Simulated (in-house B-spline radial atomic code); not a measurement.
Checks on a self-consistent run for the actinium ion Ac²⁺, [Rn] 10s1. Level of theory: Dirac-Hartree-Fock, average of configuration, Fermi nucleus of rms radius 5.66974 fm; calculated with an all-electron radial atomic-structure program (B-spline basis).

| orbital | q | ε (Eh) | <1/r> | <r²> | small-component weight |
| --- | --- | --- | --- | --- | --- |
| 1s1/2 | 2 | -3951.87175 | 115.579 | 0.000287323 | 0.11786 |
| 2s1/2 | 2 | -736.06422 | 29.0298 | 0.0042538 | 0.027618 |
| 2p1/2 | 2 | -707.94767 | 28.9399 | 0.00295891 | 0.027707 |
| 2p3/2 | 4 | -588.36935 | 21.9193 | 0.00412513 | 0.023745 |
| 3s1/2 | 2 | -187.03716 | 10.6085 | 0.0274548 | 0.0094482 |
| 3p1/2 | 2 | -174.32380 | 10.5039 | 0.0248059 | 0.0093866 |
| 3p3/2 | 4 | -146.71869 | 8.66119 | 0.0309445 | 0.008241 |
| 3d3/2 | 4 | -126.49236 | 8.5435 | 0.0234 | 0.0080957 |
| 3d5/2 | 6 | -120.84381 | 8.15835 | 0.025045 | 0.0077994 |
| 4s1/2 | 2 | -48.62870 | 4.52355 | 0.128497 | 0.0033529 |
| 4p1/2 | 2 | -42.92386 | 4.41223 | 0.128991 | 0.0032538 |
| 4p3/2 | 4 | -35.76115 | 3.80058 | 0.156303 | 0.0028456 |
| 4d3/2 | 4 | -26.57577 | 3.60994 | 0.157686 | 0.0026283 |
| 4d5/2 | 6 | -25.23722 | 3.47581 | 0.166701 | 0.0025195 |
| 4f5/2 | 6 | -13.15180 | 3.18072 | 0.165545 | 0.0021564 |
| 4f7/2 | 8 | -12.81871 | 3.13033 | 0.170221 | 0.0021118 |
| 5s1/2 | 2 | -11.49259 | 1.95086 | 0.577712 | 0.00099625 |
| 5p1/2 | 2 | -9.25533 | 1.84119 | 0.635518 | 0.00091157 |
| 5p3/2 | 4 | -7.65247 | 1.62319 | 0.76899 | 0.00077938 |
| 5d3/2 | 4 | -4.25974 | 1.3956 | 1.01347 | 0.00059968 |
| 5d5/2 | 6 | -4.02147 | 1.3461 | 1.07618 | 0.00056702 |
| 6s1/2 | 2 | -2.54682 | 0.810477 | 2.92327 | 0.00022926 |
| 6p1/2 | 2 | -1.83850 | 0.727513 | 3.58055 | 0.00018969 |
| 6p3/2 | 4 | -1.55561 | 0.642693 | 4.41571 | 0.00015356 |
| 10s1/2 | 1 | -0.13411 | 0.079759 | 316.552 | 5.7693e-06 |

Electron-electron repulsion V_ee = 9181.6198 hartree.

Q: What total energy follows from the eigenvalues?

A: The eigenvalues count the repulsion twice, so E = Σqε - V_ee = -16579.611 - 9181.620 = -25761.231 hartree; the run printed -25761.231.

Q: Does the Dirac virial theorem hold?

A: For a point nucleus E = -2c²Σq·w, with w the small-component weight. Here Σq·w = 0.68541 and c = 137.0360, so the ratio E/(-2c²Σq·w) is 1.000731; the finite nucleus accounts for the departure from 1.

Q: What diamagnetic shielding (Lamb formula) and susceptibility (Langevin formula) do the radii give?

A: σ = (α²/3)Σq<1/r> = 740.727/(3·137.036²) = 13148 ppm, and χ = -0.79199×10⁻⁶·Σq<r²> = -292.1×10⁻⁶ cm³/mol with Σq<r²> = 368.87 bohr². Both are non-relativistic formulas without the paramagnetism of open shells; for so heavy an element the full relativistic shielding is larger by tens of per cent and can be twice as large.

Cost: the calculation behind this took 2.6 s of wall time on one thread (processor not recorded).
